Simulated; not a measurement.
The same substitution along the group F, Cl, I.

Computed with an electronic-structure code on PBE0-D4/def2-TZVP structures; ΔE is electronic, products minus reactants. CBS: MP2 limit from def2 TZ/QZ plus the TZ coupled-cluster correction, frozen cores. This one scheme is used for every species. Functionals use def2-TZVPP. def2 core potentials past Kr. For Ga, I outer-core shells are correlated without core-valence functions, which leaves a few kJ/mol of doubt a bond. Scalar relativity is left out up to krypton. One conformer a species, not always the lowest.

```
                                                              reaction  PBE-D4 (eV)  ωB97M-V (eV)  CCSD(T)/CBS(def2) (eV)
  `C=C(C)F` + `[NH2][Ga]([NH2])[OH]` → `C[O][Ga]([NH2])[NH2]` + `C=CF`         0.87          0.89                    0.90
`C=C(C)Cl` + `[NH2][Ga]([NH2])[OH]` → `C[O][Ga]([NH2])[NH2]` + `C=CCl`         0.81          0.82                    0.85
  `C=C(C)I` + `[NH2][Ga]([NH2])[OH]` → `C[O][Ga]([NH2])[NH2]` + `C=CI`         0.79          0.79                    0.84
```

Largest T1 diagnostic: 0.013, for `[NH2][Ga]([NH2])[OH]`.

Wall-clock times of runs on species here (6 to 12 atoms): PBE-D4/def2-TZVPP single point (8 runs), 0.55 to 16 s each; PBE0-D4/def2-TZVP vibrational analysis (7 runs), 15 s to 8.5 min each. They ran on 2 to 4 threads of various Arm Neoverse and Intel Xeon processors (where recorded). Some hosts were shared with other jobs. The program was a development build.
